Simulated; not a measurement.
Calculated with an electronic-structure code (gas phase, PBE0-D4/def2-TZVP geometries, no zero-point term in ΔE). CCSD(T)/CBS is the MP2 limit (def2-TZVPP, def2-QZVPP) plus CCSD(T) − MP2 in def2-TZVPP, frozen cores. Functionals use def2-TZVPP. For Se outer-core shells are correlated without core-valence functions, which leaves a few kJ/mol of doubt a bond. Scalar relativity is left out up to krypton. Each species was taken in one conformer, which may not be the lowest.

Reaction (formal exchange of groups at the Si–H bond): `O=C([SiH3])[SeH]` + `NC1NCO1` → `N[SiH2]C(=O)[SeH]` + `C1NCO1`

| level | ΔE (kJ/mol) |
| --- | --- |
| PBE-D4 | -66.2 |
| MP2/def2-QZVPP | -81.4 |
| SCS-MP2/def2-QZVPP | -82.5 |
| MP2/CBS(def2) | -82.4 |

(1) What does CCSD(T)/CBS give? (Best estimate.)

Largest T1 diagnostic among the species: 0.015.

## Answers

(1) The calculation gave: -78.8 kJ/mol. The listed levels differ from it by 12.6, -2.6, -3.7, -3.6 kJ/mol.

From PBE to PBE0 (25 % exact exchange), in def2-TZVPP and without D4, ΔE moves by −5.9 kJ/mol. In def2-TZVPP, CCSD(T) changes the Hartree–Fock value by +10.3 kJ/mol (the triples alone add +2.7 kJ/mol) and MP2 changes it by +6.7 kJ/mol.

CCSD(T)/CBS has its own doubt, a few kJ/mol and more with outer-core shells, so smaller differences from it don't rank the levels.

Wall-clock times of runs on species here (8 to 11 atoms): PBE-D4/def2-TZVPP single point (4 runs), 1.9 to 4 s each; MP2/def2-QZVPP single point (4 runs), 16 to 32 s each; PBE0-D4/def2-TZVP relaxation (4 runs), 20 to 65 s each; CCSD(T)/def2-TZVPP single point (4 runs), 40 s to 2.4 min each. They ran on 2 to 4 threads of various Arm Neoverse and Intel Xeon processors. The hosts were shared, and the program was a development build.
